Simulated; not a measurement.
Species: Bh2+. Configuration: [Rn] 5f14 6d4 7p1 (not the ground configuration).

Calculated with a radial shooting solver on a logarithmic mesh with Libxc functionals: scalar-relativistic Kohn-Sham, PBE, spin-polarised, spherical densities, finite nucleus; open shells are filled with parallel spins first (spin-orbit coupling, left out, can overturn this in heavy ions); Fermi nuclear charge, rms radius 5.97 fm (estimated from 0.836 A^(1/3) + 0.57 fm).

Energy parts (eV):
total: -1128689.79
kinetic: 1439511.60
electron-nucleus: -2957297.48
Hartree: 406093.81
exchange-correlation: -16997.72

Orbitals (lengths in bohr, moments of r in powers of bohr; <r^-3> diverges for s and p1/2; r(max) is where P^2 peaks; r(90%) holds 90 % of the orbital's charge):
| orbital | occ. | eigenvalue (eV) | <r^-3> | r(90%) | <r^4> | r(max) |
|---|---|---|---|---|---|---|
| 1s up | 1 | -169884.6 | - | 0.0202 | 8.308e-08 | 0.005940 |
| 1s down | 1 | -169884.6 | - | 0.0202 | 8.308e-08 | 0.005940 |
| 2s up | 1 | -33837.35 | - | 0.0707 | 0.00001044 | 0.03748 |
| 2s down | 1 | -33837.24 | - | 0.0707 | 0.00001044 | 0.03748 |
| 2p up | 3 | -26231.33 | 93240 | 0.0725 | 0.00001160 | 0.03389 |
| 2p down | 3 | -26231.23 | 93240 | 0.0725 | 0.00001160 | 0.03389 |
| 3s up | 1 | -8960.418 | - | 0.172 | 0.0003689 | 0.1077 |
| 3s down | 1 | -8960.382 | - | 0.172 | 0.0003689 | 0.1077 |
| 3p up | 3 | -6915.709 | 24050 | 0.187 | 0.0005119 | 0.1147 |
| 3p down | 3 | -6915.673 | 24050 | 0.187 | 0.0005119 | 0.1147 |
| 3d up | 5 | -5548.892 | 2257 | 0.177 | 0.0004075 | 0.09467 |
| 3d down | 5 | -5548.819 | 2257 | 0.177 | 0.0004075 | 0.09467 |
| 4s up | 1 | -2500.966 | - | 0.356 | 0.006968 | 0.2386 |
| 4s down | 1 | -2500.877 | - | 0.356 | 0.006968 | 0.2386 |
| 4p up | 3 | -1837.824 | 6832 | 0.397 | 0.01076 | 0.2632 |
| 4p down | 3 | -1837.744 | 6832 | 0.397 | 0.01076 | 0.2632 |
| 4d up | 5 | -1317.012 | 600.5 | 0.419 | 0.01311 | 0.2657 |
| 4d down | 5 | -1316.916 | 600.5 | 0.419 | 0.01311 | 0.2657 |
| 4f up | 7 | -814.9806 | 140.4 | 0.415 | 0.01239 | 0.2251 |
| 4f down | 7 | -814.8901 | 140.4 | 0.415 | 0.01239 | 0.2251 |
| 5s up | 1 | -628.4369 | - | 0.698 | 0.1056 | 0.4790 |
| 5s down | 1 | -628.2177 | - | 0.698 | 0.1056 | 0.4790 |
| 5p up | 3 | -411.1257 | 1872 | 0.807 | 0.1872 | 0.5430 |
| 5p down | 3 | -410.9416 | 1871 | 0.807 | 0.1871 | 0.5431 |
| 5d up | 5 | -226.2166 | 142.0 | 0.938 | 0.3380 | 0.6001 |
| 5d down | 5 | -226.0356 | 142.1 | 0.937 | 0.3366 | 0.6002 |
| 5f up | 7 | -56.9366 | 21.45 | 1.28 | 1.209 | 0.6860 |
| 5f down | 7 | -56.4188 | 21.69 | 1.26 | 1.146 | 0.6854 |
| 6s up | 1 | -118.4440 | - | 1.49 | 2.179 | 0.9762 |
| 6s down | 1 | -117.3678 | - | 1.48 | 2.117 | 0.9734 |
| 6p up | 3 | -64.9342 | 321.0 | 1.90 | 5.714 | 1.191 |
| 6p down | 3 | -62.8320 | 332.4 | 1.88 | 5.484 | 1.182 |
| 6d up | 4 | -24.2667 | 13.05 | 2.89 | 29.80 | 1.614 |
| 6d down | 0 | -21.2192 | 13.51 | 2.89 | 29.76 | 1.592 |
| 7p up | 1 | -15.1703 | 43.96 | 4.82 | 232.6 | 3.026 |

The highest occupied level is 7p up at -15.170 eV. The configuration is held as typed, so some empty levels lie below it. The electron density at the nucleus is 2.567e+07 e/bohr^3 (large components only). The density falls to 0.001 e/bohr^3 at r = 4.38 bohr.

Time and hardware: the run behind this took 0.37 s (wall time) on one thread (processor not recorded).
